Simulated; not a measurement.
The numbers below are computed, except where a source is named.
Species: the actinium ion Ac83+. Configuration: [He] 2s2 2p2.

Code: a radial shooting solver on a logarithmic mesh with Libxc functionals. Model: Dirac Kohn-Sham, LB94 model potential, spin-unpolarised, spherical densities, finite nucleus; open shells fill j = l - 1/2 first; Fermi nuclear charge, rms radius 5.6697 fm.

Energy parts (hartree):
kinetic: 17669.0913
electron-nucleus: -31294.1185
Hartree: 476.3769
(The LB94 potential has no energy functional, so no total or exchange-correlation energy is given.)

Orbitals (lengths in bohr, moments of r in powers of bohr; r(max) is where P^2 peaks):
\begin{tabular}{lrrrr}
orbital & occ. & eigenvalue (hartree) & <r^4> & r(max) \\ \hline
1s1/2 & 2 & -4319.736 & 2.295e-07 & 0.008604 \\
2s1/2 & 2 & -1067.737 & 0.00002807 & 0.05013 \\
2p1/2 & 2 & -1053.575 & 0.00001565 & 0.03575 \\
2p3/2 & 0 & -923.9754 & 0.00002732 & 0.04399 \\
\end{tabular}

The highest occupied level is 2p1/2 at -28669 eV. For comparison, the ionisation energy in NIST's Atomic Spectra Database is 28610 eV (theoretical). In exact Kohn-Sham theory the highest level is minus the ionisation energy, but local and semilocal functionals leave it too shallow, through self-interaction and a potential that decays too fast; potentials with the right tail come closer.

Beside tabulated values, note that spin-unpolarised runs miss the spin-polarisation part of the exchange energy of open shells.

The calculation behind this took 0.03 s (wall time) on one thread (processor not recorded).
